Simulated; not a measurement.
ClCrO₂ (SMILES [O]=[Cr+](=[O])[Cl]), charge +1, singlet, at a GFN2-xTB geometry (such geometries of metal compounds can be far from the true shape) (the multiplicity is a formal guess); BLYP/3-21G.

This input is right and runs as meant.

The program was given this input:
Input:
```yaml
crystal:
  periodic: [false, false, false]
  atoms:
    - {symbol: Cr, position_ang: [0.30551309, -0.01734383, 0.39439997]}
    - {symbol: O, position_ang: [1.49897309, -0.68849015, -0.32476441]}
    - {symbol: O, position_ang: [-0.54284806, -0.99267836, 1.24350979]}
    - {symbol: Cl, position_ang: [-0.88125379, 0.81562353, -0.98915073]}
basis:
  gaussian:
    orbitals: 3-21G.json
hamiltonian:
  xc: blyp
total_charge: 1
```
The basis file holds 3-21G in the JSON format of the Basis Set Exchange.

It converges to -1646.84533 Eh.

Edit:
```diff
 crystal:
-  periodic: [false, false, false]
+  periodic: [true, true, true]
   atoms:
```

### Question
What happens when this is run?

### Answer
periodic was left true beside a Gaussian basis. The program stops before any SCF cycle: `Error: YAML parse error: error: line 2 column 3: crystal: missing field 'lattice' (a structure is typed as 'lattice' and 'atoms', a molecule's as 'atoms' in Å alone, or read from a run's directory, 'checkpoint')`.

Edit:
```diff
 total_charge: 1
+magnetization: {spin_polarized: true, initial_magnetization: 2}
```

### Question
What happens when this is run?

### Answer
2 unpaired electrons were typed, another state of the same parity. The run ends without an error, but with the wrong result: -1646.78975 Eh against -1646.84533 Eh for the correct input (34.87 kcal/mol). Signs: <S^2> 2.01 in place of 0.00.

Edit:
```diff
 total_charge: 1
+accuracy: tight
```

### Question
What does the program do after this edit?

### Answer
accuracy has a value that isn't offered. The program stops before any SCF cycle: `Error: YAML parse error: error: line 14 column 1: unknown variant 'tight', expected one of low, medium, high`.

Edit:
```diff
 total_charge: 1
+magnetization: {spin_polarized: true, initial_magnetization: 1}
```

### Question
Predict the outcome of the edited job.

### Answer
initial_magnetization was given the multiplicity, not the unpaired electrons. The program stops before any SCF cycle: `Error: a molecule whose nuclei and cores have a total charge of 57 cannot have a net charge of 1 together with 1 unpaired electrons`.
